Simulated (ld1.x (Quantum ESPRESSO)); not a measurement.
# Building the PAW potential for zirconium (Zr) (PBEsol, scalar-relativistic).

* Element: Zr
* Generator: ld1.x (Quantum ESPRESSO) 7.5
* Type: PAW
* Functional: PBEsol
* Relativity: scalar-relativistic
* Frozen core: [Kr]
* Valence charge: 4
* Reference configuration: 4d2 5s0 5p0 (charge +2)
* Partial waves: 5s (bound, empty): rcut 2.10, rcutus 2.20 bohr; 5s channel at -0.85 Ry: rcut 2.10, rcutus 2.20 bohr; 5p (bound, empty): rcut 3.10, rcutus 3.90 bohr; 5p channel at 0.95 Ry: rcut 3.10, rcutus 3.90 bohr; 4d (bound): rcut 1.30, rcutus 1.55 bohr; 4d channel at 1.9 Ry: rcut 1.30, rcutus 1.55 bohr
* Local potential: all-electron potential smoothed inside 2.55 bohr (lloc = -1)
* Core correction: Bessel-smoothed model core, default radius (core density twice the valence density)
* Augmentation charge: PSQ, inside the norm-conserving radii

All-electron outer shells of the reference configuration (PBEsol, scalar-relativistic, ld1.x):

| shell | level (eV) | outermost node (bohr) | outermost maximum (bohr) |
| --- | --- | --- | --- |
| 4p | -46.88 | 0.56 | 1.17 |
| 4d | -17.27 | 0.58 | 1.57 |
| 5s | -15.90 | 1.45 | 2.85 |
| 5p | -11.50 | 1.65 | 3.44 |

Estimate the cutoffs (Ry, on a coarse ladder) from which the occupation-weighted sum of valence levels, in a spherical-Bessel basis at the reference potential, stays within 10 and 1 mRy of its value at 400 Ry.

35 Ry and 45 Ry.

What does a ghost test show?

Ghost state, extra bound levels that the all-electron valence spectrum of the same l lacks: s at -68.1 eV. A true bound ghost makes a file unfit for plane-wave use.

Is the overlap operator S = 1 + Σ q|β⟩⟨β| positive definite (Bessel basis up to 400 Ry)?

Yes: its lowest eigenvalue is 0.08 (s channel).

Its largest configuration-test error is -255 meV (4d1 5s0 5p0). 4 of 7 tests not solved or not reliable. Not counted: 4d1 5s2 5p1 (solver errors, printed error -51.6 eV); 4d2 5s2 5p0 (solver errors, printed error -11.2 eV); 4d2.5 5s1.5 5p0 (solver errors, printed error -6.0 eV); 1 more.

The calculation behind this took 5.5 s on one thread (processor not recorded).
